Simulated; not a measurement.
Program: an electronic-structure code. Geometries: PBE0-D4/def2-TZVP. ΔE: electronic, gas phase. CCSD(T)/CBS adds triple-zeta CCSD(T) − MP2 to the extrapolated MP2 energy (def2 sets, frozen cores). Functionals use def2-TZVPP. B3LYP here is the variant with VWN-RPA as its local correlation; programs differ in this. For Se outer-core shells are correlated without core-valence functions, which leaves a few kJ/mol of doubt a bond. Scalar relativity is left out up to krypton. Each species was taken in one conformer, which may not be the lowest.

Consider the redistribution: `[SiH3]B(Cl)[SeH]` + `OBC(F)Cl` → `ClB(Cl)[SeH]` + `OBC(F)[SiH3]`.

`[SiH3]B(Cl)[SeH]`:

```xyz
8

Si    1.059    0.007   -0.273
B    -0.659   -0.109    0.767
Cl   -0.609   -0.414    2.494
Se   -2.400    0.096   -0.016
H     1.813   -1.270   -0.145
H     0.803    0.271   -1.715
H     1.904    1.105    0.273
H    -1.912    0.315   -1.384
```

`OBC(F)Cl`:

Cartesian coordinates in Å:
```
O 1.659 0.407 -0.236
B 0.634 -0.445 -0.367
C -0.759 -0.098 0.316
F -0.651 0.986 1.155
Cl -1.845 0.321 -1.039
H 1.441 1.172 0.311
H 0.772 -1.442 -1.007
H -1.251 -0.901 0.867
```

`ClB(Cl)[SeH]`:

Z-matrix (Å, degrees):
```
B
Cl 1 1.744
Se 1 1.927 2 122.8
Cl 1 1.746 2 119.8 3 -180.0
H 3 1.468 1 95.0 2 0.0
```

`OBC(F)[SiH3]`:

Cartesian coordinates in Å:
```
O 0.851 -1.733 -0.653
B -0.312 -1.297 -0.114
C -0.720 0.187 -0.388
F -2.017 0.465 0.069
Si 0.473 1.419 0.443
H 1.060 -2.643 -0.428
H -0.989 -2.010 0.574
H -0.690 0.401 -1.466
H 1.810 1.292 -0.193
H -0.050 2.797 0.263
H 0.584 1.120 1.894
```

| level | ΔE (kJ/mol) |
| --- | --- |
| r2SCAN | -118.6 |
| B3LYP | -118.4 |
| SCS-MP2/def2-TZVPP | -124.7 |
| SCS-MP2/def2-QZVPP | -124.7 |

Question: What does CCSD(T)/CBS give? (An estimate is asked.)

Answer: The calculation gave: -117.9 kJ/mol. The listed levels differ from it by -0.7, -0.5, -6.8, -6.8 kJ/mol.

Largest T1 diagnostic among the species: 0.013.

From PBE to PBE0 (25 % exact exchange), in def2-TZVPP and without D4, ΔE moves by −6.0 kJ/mol.

CCSD(T)/CBS has its own doubt, a few kJ/mol and more with outer-core shells, so smaller differences from it don't rank the levels.

Wall times of runs on species here (5 to 11 atoms): PBE0-D4/def2-TZVPP single point (4 runs), 2.4 to 3.6 s each on 2 to 4 threads; MP2/def2-QZVPP single point (4 runs), 17 to 22 s each on 2 to 4 threads; PBE0-D4/def2-TZVP relaxation (4 runs), 29 to 39 s each on 2 to 4 threads; CCSD(T)/def2-TZVPP single point (4 runs), 65 s to 2.3 min each on 2 to 4 threads; PBE0-D4/def2-TZVP vibrational analysis (2 runs), 99 s to 2.3 min each on 2 threads. They ran on Arm Neoverse V1 or Arm Neoverse V2 (where recorded). Some hosts were shared, and the program was a development build.
